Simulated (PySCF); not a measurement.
## Calculated properties of `[NH]Cc1ccc(F)cc1` [radical]

Species: C7H7FN (doublet state).
Z-matrix (Å and degrees, GFN2-xTB geometry), rows numbered from 1:
```
N 
C   1  1.3977
C   2  1.5057  1  116.69
C   3  1.3910  2  120.04  1   -78.82
C   4  1.3827  3  120.82  2   176.77
C   5  1.3832  4  118.63  3    -0.30
F   6  1.3495  5  119.08  4   179.98
C   6  1.3828  5  121.89  4    -0.13
C   8  1.3833  6  118.69  5     0.26
H   1  1.0180  2  112.30  3     1.49
H   2  1.1059  1  106.75  3  -124.29
H   2  1.1044  1  107.05  3   125.30
H   4  1.0804  3  119.56  2    -3.20
H   5  1.0786  4  121.47  3   179.68
H   8  1.0786  6  119.89  5  -179.70
H   9  1.0802  3  119.72  2     3.18
```

**GFN2-xTB geometry**

```yaml
Point_group_of_the_GFN2-xTB_geometry: C1
Rotational_constants_A_B_C_of_the_GFN2-xTB_geometry: 4.685, 0.961, 0.845 GHz
```

From UKS B3LYP, pcH-1 on C F H N, non-relativistic, mean-field spin-orbit, GIAO (PySCF):

```yaml
Isotropic_g_value: 2.00441
Principal_g_values: 2.00211, 2.00379, 2.00733
Spin_squared_⟨S²⟩: 0.754
Largest_Mulliken_spin_population: 0.96 on N1
Largest_isotropic_hyperfine_couplings_means_over_sets_of_like_nuclei: 1H +167.1 (H11/H12), 1H -60.5 (H10), 13C -37.5 (C2), 14N +31.3 (N1), 13C -1.6 (C3) MHz
```

Monoisotopic mass (most abundant isotopes): 124.0563 u.

The rotational constants make it an asymmetric top with κ = (2B − A − C)/(A − C) = -0.94, nearer the prolate limit (−1). At 9.50 GHz, hν = g·μB·B₀ (B₀ the magnetic field) puts the centre of the isotropic spectrum, to first order, at 338.6 mT. g_iso is shifted by about +2090 ppm from the free-electron value 2.002319; the principal values span 0.0052. With B = h/(8π²I), that is 505.379 GHz u Å² over I, the principal moments of inertia are 107.9, 525.8 and 597.8 u Å² (most abundant isotopes). ⟨S²⟩ is 0.004 above the pure-spin value S(S + 1) = 0.75.

Isolated species at its GFN2-xTB geometry (one conformer only). GFN2-xTB frequencies show an imaginary mode (42i cm⁻¹), so this geometry is no minimum at that level. Hyperfine couplings depend on the geometry, which wasn't re-optimised at a DFT level. Couplings of like nuclei are plain means over topologically equivalent atoms, as if these changed places fast (by rotation of a methyl-like group, say); in this geometry the members of some sets differ.

The PySCF run behind this (16 atoms in its input) took 85 s on one thread of Arm Neoverse V1, with a peak memory of 0.97 GiB. The host was shared, so the time is rough.
